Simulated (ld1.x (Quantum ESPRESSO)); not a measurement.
# Building the TM potential for Rb (PBEsol, scalar-relativistic).

- Element: Rb (Z = 37)
- Generator: ld1.x (Quantum ESPRESSO) 7.5
- Type: norm-conserving Troullier–Martins (Kleinman–Bylander form)
- Functional: PBEsol
- Relativity: scalar-relativistic
- Frozen core: [Ar] 3d10
- Valence charge: 9
- Reference configuration: 4s2 4p6 5s1 5p0
- Partial waves: 4s (bound): rc 1.65 bohr; 4p (bound): rc 1.55 bohr; 4d channel at 0.45 Ry: rc 1.40 bohr
- Local potential: the d channel
- Core correction: a·sin(br)/r model core, default radius (core density twice the valence density)

Occupied shells without a wave of their own: 5s. They enter only through the test configuration that unscreens the potential, and ld1.x also counts them in the model core charge.

All-electron outer shells of the reference configuration (PBEsol, scalar-relativistic, ld1.x):

```json
{"shell": "3p", "level (eV)": "-224.65", "outermost node (bohr)": "0.19", "outermost maximum (bohr)": "0.44"}
{"shell": "3d", "level (eV)": "-103.99", "outermost node (bohr)": "–", "outermost maximum (bohr)": "0.39"}
{"shell": "4s", "level (eV)": "-31.91", "outermost node (bohr)": "0.62", "outermost maximum (bohr)": "1.25"}
{"shell": "4p", "level (eV)": "-15.98", "outermost node (bohr)": "0.64", "outermost maximum (bohr)": "1.42"}
{"shell": "5s", "level (eV)": "-2.22", "outermost node (bohr)": "1.79", "outermost maximum (bohr)": "4.43"}
{"shell": "5p", "level (eV)": "-0.74", "outermost node (bohr)": "2.20", "outermost maximum (bohr)": "6.14"}
```

Question: Estimate the cutoffs (Ry, on a coarse ladder) from which the occupation-weighted sum of valence levels, in a spherical-Bessel basis at the reference potential, stays within 10 and 1 mRy of its value at 400 Ry.

Answer: 50 Ry and 80 Ry.

Question: What does a ghost test show?

Answer: No extra level below or beside the all-electron valence levels (s, p, d, f tested).

Question: Tests: 4s2 4p6 5s0 5p0; 4s2 4p6 5s0.5 5p0; 4s2 4p6 5s0 5p1; 4s1 4p6 5s1 5p0; 4s2 4p5 5s1 5p0. Which has the largest error in its energy relative to the reference configuration, and how large is it?

Answer: 4s2 4p6 5s0 5p0, with -184 meV (all-electron minus pseudo) on +4.07 eV.

ld1.x takes every shell without a wave as core, so the model core holds the 5s electrons as well and exchange and correlation see them twice. This cancels in the reference configuration, but the file is broken for other ones, and its errors say nothing about a proper core correction.

Run time: the run behind this took 1.4 s (wall time) on one thread (processor not recorded).
